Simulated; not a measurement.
Consider the substitution at a C–Br bond: `F/C(Br)=C\[SiH3]` + `C=N` → `C=N/C(F)=C/[SiH3]` + HBr.

Isolated molecules relaxed with PBE0-D4/def2-TZVP; ΔE leaves out vibrations. CCSD(T)/CBS adds triple-zeta CCSD(T) − MP2 to the extrapolated MP2 energy (def2 sets, frozen cores). This one scheme is used for every species. Double bonds are as drawn, so ΔE can hold a change between cis and trans. DFT in def2-TZVPP. B3LYP here is the variant with VWN-RPA as its local correlation; programs differ in this. For Br outer-core shells are correlated without core-valence functions, which leaves a few kJ/mol of doubt a bond. Scalar relativity is left out up to krypton. Each species was taken in one conformer, which may not be the lowest.

| level | ΔE (kJ/mol) | difference from CCSD(T)/CBS |
| --- | --- | --- |
| PBE-D4 | -47.4 | -2.4 |
| B3LYP-D4 | -49.8 | -4.8 |
| ωB97M-V | -44.9 | 0.1 |
| PBE | -46.7 | -1.7 |
| MP2/def2-TZVPP | -41.9 | 3.1 |
| CCSD(T)/def2-TZVPP | -45.1 | -0.1 |
| SCS-MP2/def2-QZVPP | -40.2 | 4.8 |
| HF/CBS(def2) | -55.2 | -10.2 |
| MP2/CBS(def2) | -41.8 | 3.2 |
| CCSD/CBS(def2) | -45.1 | -0.1 |
| CCSD(T)/CBS | -45.0 | 0 |

Largest T1 diagnostic among the species: 0.014.

From PBE to PBE0 (25 % exact exchange), in def2-TZVPP and without D4, ΔE moves by −3.3 kJ/mol. In def2-TZVPP, CCSD(T) changes the Hartree–Fock value by +10.3 kJ/mol (the triples alone add +0.1 kJ/mol) and MP2 changes it by +13.5 kJ/mol.

CCSD(T)/CBS has its own doubt, a few kJ/mol and more with outer-core shells, so smaller differences from it don't rank the levels.

Wall-clock times of runs on species here (2 to 12 atoms): PBE-D4/def2-TZVPP single point (4 runs), 0.55 to 2.9 s each on 2 to 4 threads; B97M-V/def2-TZVPP single point (3 runs), 1.4 to 9.5 s each on 2 to 4 threads; CCSD(T)/def2-QZVPP single point (2 runs), 6.5 to 21 s each on 2 threads; CCSD(T)/def2-TZVPP single point (4 runs), 0.89 s to 5.1 min each on 2 to 4 threads. They ran on various AMD EPYC, Arm Neoverse and Intel Xeon processors (where recorded). Some hosts were shared, and the program was a development build.
